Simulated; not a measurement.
Lr, configuration [Rn] 5f14 7s1 7p2 (not the ground configuration). Method: Dirac Kohn-Sham, PBE, spin-unpolarised, spherical densities, finite nucleus; open shells are shared between the two j in proportion to 2j + 1; Fermi nuclear charge, rms radius 5.95 fm (estimated from 0.836 A^(1/3) + 0.57 fm); computed with a radial shooting solver on a logarithmic mesh with Libxc functionals.

Normalised radial functions P(r) = r R(r) (large component), r in bohr:

```
   r/bohr * 7p3/2 (the largest magnitude, 0.478, reaches the edge; | marks zero)
0.0009489                             *
 0.001317                             *
 0.001843                             *
 0.002559                             *
 0.003581                             *
 0.004971                             *
 0.006956                             |*
 0.009656                             |*
  0.01351                             | *
  0.01876                             | *
  0.02625                             |  *
  0.03644                             | *
  0.05058                             *
  0.07078                           * |
  0.09825                         *   |
   0.1375                            *|
   0.1909                             |  *
   0.2671                             |   *
   0.3708                           * |
   0.5188                      *      |
   0.7202                            *|
    1.008                             |         *
    1.399                             |          *
    1.958                            *|
    2.718             *               |
    3.773  *                          |
    5.279   *                         |
    7.329             *               |
    10.26                       *     |
    14.24                            *|
```

7p3/2: eigenvalue -2.263 eV, 5 radial nodes at r = 0.0541, 0.151, 0.338, 0.736, 1.93 bohr, <r> = 5.15 bohr, 90 % of the charge inside 7.64 bohr.

Time and hardware: the calculation behind this took 0.21 s (wall time) on one thread (processor not recorded).
